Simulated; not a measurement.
Task: The mean radii <r> (bohr) of the occupied orbitals of an atom or ion are listed with their occupations. All-electron calculation, scalar-relativistic Kohn-Sham, SCAN, spin-polarised, spherical densities, finite nucleus; meta-GGA in the generalised Kohn-Sham scheme; Fermi nuclear charge, rms radius of each element as measured or else 0.836 A^(1/3) + 0.57 fm. Program: a radial shooting solver on a logarithmic mesh with Libxc functionals.

| orbital | occ. | <r> |
|---|---|---|
| 1s down | 1 | 0.01280 |
| 1s up | 1 | 0.01280 |
| 2s up | 1 | 0.05369 |
| 2s down | 1 | 0.05369 |
| 2p up | 3 | 0.05064 |
| 2p down | 3 | 0.05064 |
| 3s up | 1 | 0.1386 |
| 3s down | 1 | 0.1386 |
| 3p up | 3 | 0.1438 |
| 3p down | 3 | 0.1438 |
| 3d up | 5 | 0.1312 |
| 3d down | 5 | 0.1312 |
| 4s up | 1 | 0.2987 |
| 4s down | 1 | 0.2988 |
| 4p up | 3 | 0.3234 |
| 4p down | 3 | 0.3234 |
| 4d up | 5 | 0.3350 |
| 4d down | 5 | 0.3349 |
| 4f up | 7 | 0.3276 |
| 4f down | 7 | 0.3275 |
| 5s up | 1 | 0.6144 |
| 5s down | 1 | 0.6134 |
| 5p up | 3 | 0.6915 |
| 5p down | 3 | 0.6907 |
| 5d up | 5 | 0.8009 |
| 5d down | 5 | 0.8012 |
| 6s up | 1 | 1.337 |
| 6s down | 1 | 1.345 |
| 6p up | 3 | 1.648 |
| 6p down | 3 | 1.654 |
| 5f up | 6 | 1.164 |
| 7s up | 1 | 3.256 |
| 6d up | 1 | 2.487 |
| 7s down | 1 | 3.505 |

Name the element and its charge. Open shells, if any, are filled with parallel spins first.

Result: Z = 96, curium, charge +1: Cm+ in [Rn] 5f6 6d1 7s2. The 1s radius gives Z: for a bare nucleus <r> = (2 gamma + 1)/(2Z) with gamma = sqrt(1 - (Z/c)^2), 0.01264 bohr for Z = 96, and screening makes it slightly larger (0.01280 here). The occupations add up to 95, and the charge is Z minus that.

Run time: the run behind this took 1.5 s of wall time on one thread (processor not recorded).
